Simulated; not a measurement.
All-electron atom: Cf I in [Rn] 5f10 7s2. Method: scalar-relativistic Kohn-Sham, BLYP, spin-unpolarised, spherical densities, point nucleus; computed with a radial shooting solver on a logarithmic mesh with Libxc functionals.

Normalised radial functions P(r) = r R(r), r in bohr:

```
   r/bohr * 5s, o 5p (the largest magnitude, 1.55, reaches the edge; | marks zero, & curves that meet)
 0.001583                             o   *
 0.002559                             |o   *
 0.004135                             |o    *
 0.006736                             | o  *
  0.01089                             | * o
  0.01759                          *  |      o
  0.02866                     *       |       o
  0.04632                        *    |  o
  0.07485                      o      |       *
   0.1219                    o        |       *
   0.1971               *             |         o
   0.3185                         *   |        o
   0.5188       o                     |                          *
   0.8384          o                  |              *
    1.355                          o  | *
    2.207                             &
    3.567                             &
    5.765                             &
    9.391                             &
```

5s: eigenvalue -402.38 eV, 4 radial nodes at r = 0.0136, 0.0572, 0.149, 0.336 bohr, <r> = 0.589 bohr, 90 % of the charge inside 0.829 bohr. 5p: eigenvalue -261.97 eV, 3 radial nodes at r = 0.0548, 0.157, 0.368 bohr, <r> = 0.667 bohr, 90 % of the charge inside 0.947 bohr.

The run behind this took 0.27 s of wall time on one thread (processor not recorded).
